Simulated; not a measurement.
Results at the PBE0-D4/def2-TZVP geometry: size of the dipole moment (B3LYP/def2-TZVPP) 1.20 D; HOMO energy (PBE0/def2-TZVPP) -7.95 eV; size of the dipole moment (PBE/def2-TZVPP) 1.10 D.

Each molecule was computed in one conformer, which needn't be the lowest.

Question: Which molecule gave them?
A. `C[O][Al]([CH3])[OH]`
B. `C[CH2][Al]([Cl])[Br]`
C. `C[CH2][Al]([OH])[Cl]`
D. `[CH3][Al]([F])[I]`

Answer: A. The others give `C[CH2][Al]([OH])[Cl]`: 0.75, -8.13, 0.79; `[CH3][Al]([F])[I]`: 1.99, -7.86, 1.96; `C[CH2][Al]([Cl])[Br]`: 2.09, -8.23, 2.07.

B3LYP here is the variant with VWN-RPA as its local correlation; programs differ in this.

Wall times of runs on species here: PBE0-D4/def2-TZVP vibrational analysis (4 runs), 69 s to 5.9 min each. They ran on 2 to 4 threads of Arm Neoverse N1 or Arm Neoverse V2 (where recorded). Some shared hosts; development build.
